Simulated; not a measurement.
```yaml
crystal:
  periodic: [false, false, false]
  atoms:
    - {symbol: C, position_ang: [-0.381921, -1.297534, 0.166423]}
    - {symbol: C, position_ang: [-0.549466, 0.147858, -0.109779]}
    - {symbol: F, position_ang: [-0.825488, 0.374453, -1.393492]}
    - {symbol: N, position_ang: [-0.468145, 1.154327, 0.633514]}
    - {symbol: In, position_ang: [1.429495, 2.723773, -0.588254]}
    - {symbol: H, position_ang: [-1.254382, -1.850183, -0.187177]}
    - {symbol: H, position_ang: [0.489070, -1.651750, -0.390440]}
    - {symbol: H, position_ang: [-0.231636, -1.481664, 1.228245]}
    - {symbol: H, position_ang: [-0.260512, 0.891551, 1.591113]}
    - {symbol: H, position_ang: [2.052975, 0.989177, -0.950154]}
basis:
  gaussian: {orbitals: def2-mTZVP, fitting: {mean_field: cc-pVTZ-jkfit}}
hamiltonian: {xc: {name: BLYP}, dispersion: d3bjatm}
output: {forces: true}
```

```sh
$ dft run in.yaml --threads 4 --pin off --events-out ev --progress --plain --max-ram 10444MiB
```

Problem. How does the program answer? (An estimate is asked.)

Solution. The calculation gave: The input was rejected before any iteration.
```
Functional definition: BLYP
Error: <dir> the basis set cc-pVTZ-JKFIT has no functions for In
```
